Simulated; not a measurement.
Consider the redistribution: `[SiH3][N]([SiH3])[ZnH]` + `Cl[BH][GaH2]` → `Cl[BH][ZnH]` + `[SiH3][N]([SiH3])[GaH2]`.

Computed with an electronic-structure code on PBE0-D4/def2-TZVP structures; ΔE is electronic, products minus reactants. CBS: MP2 limit from def2 TZ/QZ plus the TZ coupled-cluster correction, frozen cores. Functionals use def2-TZVPP. B3LYP here is the variant with VWN-RPA as its local correlation; programs differ in this. HSE06 is defined as in plane-wave codes. For Ga outer-core shells are correlated without core-valence functions, which leaves a few kJ/mol of doubt a bond. Scalar relativity is left out up to krypton.

```
             level  ΔE (kJ/mol)  difference from CCSD(T)/CBS
       LDA (SPW92)         -7.8                          0.1
         revPBE-D4         -8.2                         -0.3
        r2SCAN0-D4         -4.5                          3.4
      CAM-B3LYP-D4         -8.5                         -0.6
           ωB97M-V        -10.4                         -2.5
          PBE-QIDH         -6.4                          1.5
              PBE0         -5.5                          2.4
             B3LYP         -6.5                          1.4
             HSE06         -5.4                          2.5
           LC-ωPBE         -4.6                          3.3
       HF/def2-SVP         -2.4                          5.5
     HF/def2-TZVPP         -3.8                          4.1
   CCSD/def2-TZVPP         -7.5                          0.4
     HF/def2-QZVPP         -2.3                          5.6
SCS-MP2/def2-QZVPP         -7.9                          0.0
    CCSD/CBS(def2)         -6.6                          1.3
       CCSD(T)/CBS         -7.9                            0
```

Largest T1 diagnostic among the species: 0.015.

The D4 term adds −3.0 kJ/mol with B3LYP and −1.6 kJ/mol with PBE0; it sums over pairs of atoms, weighted by their polarisabilities, and B3LYP, whose exchange is more repulsive, gets the larger term. At CCSD(T), def2-SVP lies −3.3 kJ/mol from the extrapolated value and def2-TZVPP −0.9 kJ/mol. In def2-TZVPP, CCSD(T) changes the Hartree–Fock value by −5.0 kJ/mol (the triples alone add −1.3 kJ/mol) and MP2 by −5.2 kJ/mol.

CCSD(T)/CBS has its own doubt, a few kJ/mol and more with outer-core shells, so smaller differences from it don't rank the levels.

Wall times of runs on species here (5 to 12 atoms): revPBE-D4/def2-TZVPP single point (4 runs), 1.7 to 2.8 s each; PBE0-D4/def2-TZVPP single point (4 runs), 2.4 to 4.3 s each; CCSD(T)/def2-SVP single point (2 runs), 2.1 to 5.5 s each; B97M-V/def2-TZVPP single point (4 runs), 8 to 13 s each; PBE0-D4/def2-TZVP relaxation (4 runs), 13 to 22 s each; PBE0-D4/def2-TZVP vibrational analysis (4 runs), 56 s to 2.8 min each. They ran on 2 to 4 threads of various Arm Neoverse and Intel Xeon processors. The hosts were shared with other jobs. The program was a development build.
